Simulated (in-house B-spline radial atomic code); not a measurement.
Configurations of U+, with energies counted from [Rn] (5f5/2)3 7s2. Level of theory: Dirac-Hartree-Fock, average of each configuration as written, Fermi nucleus of rms radius 5.8571 fm; calculated with a radial B-spline atomic code at the basis-set limit. Energies include first-order Breit, QED and recoil terms.

Occupations are held fixed; configurations that lie above the ionisation limit could autoionise.

```
                                            configuration  E - E(ref) (eV)  highest orbital  its <r> (bohr)
                               [Rn] (5f5/2)1 (5f7/2)2 7s2           2.0586            7s1/2           3.873
                                        [Rn] (5f7/2)3 7s2           2.3458            7s1/2           3.873
                               [Rn] (5f5/2)3 (5f7/2)1 7s1           2.9908            5f7/2           1.596
                          [Rn] (5f5/2)1 (5f7/2)1 7s2 10s1           13.803           10s1/2           20.53
                               [Rn] (5f7/2)2 (5g7/2)1 7s2           14.195            5g7/2           13.68
                              [Rn] (5f7/2)2 7s2 (10p1/2)1           14.633           10p1/2           23.12
[Xe] 4f14 (5d3/2)3 (5d5/2)6 (5f5/2)3 6s2 6p6 7s2 (8d5/2)1            119.4            8d5/2           14.01
```

Order these further configurations by energy, lowest first.
A. [Rn] (5f7/2)2 7s2 (10f5/2)1
B. [Rn] (5f5/2)2 (5f7/2)1 7s2
C. [Xe] 4f14 (5d3/2)3 (5d5/2)6 (5f5/2)2 (5f7/2)1 6s2 6p6 7s2 (11d5/2)1
D. [Rn] (5f5/2)3 7s1 (10g7/2)1
E. [Xe] 4f14 5d10 (5f5/2)3 6s2 (6p1/2)1 (6p3/2)4 7s2 (11g7/2)1

B (1.2756 eV), D (10.642 eV), A (15.518 eV), E (41.957 eV), C (121.44 eV).

How far above the reference does [Rn] (5f7/2)2 7s2 (8p1/2)1 lie?

12.028 eV; its least bound orbital is 8p1/2 with <r> = 9.25 bohr.

How far above the reference does [Xe] 4f14 (5d3/2)3 (5d5/2)6 (5f5/2)3 6s2 6p6 7s2 (7g9/2)1 lie?

120.97 eV; its least bound orbital is 7g9/2 with <r> = 31.6 bohr.

How far above the reference does [Xe] 4f14 (5d3/2)4 (5d5/2)5 (5f5/2)2 (5f7/2)1 6s2 6p6 7s2 (9d3/2)1 lie?

111.15 eV; its least bound orbital is 9d3/2 with <r> = 21.29 bohr.

Time and hardware: 16 timed runs behind this took 1.3 to 6.7 s of wall time each (median 2.8 s), on one thread (processor not recorded).
